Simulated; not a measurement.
Basis-set extrapolation for C$_{3}$H$_{10}$AlN, SMILES `C[CH](C)[AlH][NH2]` (PBE0-D4/def2-TZVP geometry, frozen core). Multiplicity 1, RHF reference.

```json
{"": "HF", "def2-TZVPP": "-415.902344", "def2-QZVPP": "-415.918260"}
{"": "MP2 correlation", "def2-TZVPP": "-0.832140", "def2-QZVPP": "-0.886600"}
{"": "CCSD(T) correlation", "def2-TZVPP": "-0.919243", "def2-QZVPP": "not run"}
```

Energies in hartree. Use E(X) = E(∞) + A·exp(−7.88·√X) for Hartree–Fock and E(X) = E(∞) + B·X^(−2.97) for correlation, with X = 3 and 4, and add CCSD(T) minus MP2 of the smaller set to the MP2 limit.

Problem. What is the CCSD(T) energy at the basis-set limit?

Solution. HF limit: -415.918260 + (-0.015916) × 0.13774 = -415.92045. MP2 limit: -0.886600 + (-0.054460) × 0.74074 = -0.92694. Higher-order term: -0.919243 − (-0.832140) = -0.08710. Total: -416.93449 hartree, 70.8 kcal/mol below CCSD(T)/def2-TZVPP.

Wall-clock times of runs on this molecule (15 atoms): PBE0-D4/def2-TZVPP single point, 7 s; PBE0-D4/def2-TZVP vibrational analysis, 3.3 min. They ran on one NVIDIA H100 GPU, with 2 threads of AMD EPYC 7R13. The hosts and some GPUs were shared, so the times are rough. The program was a development build.
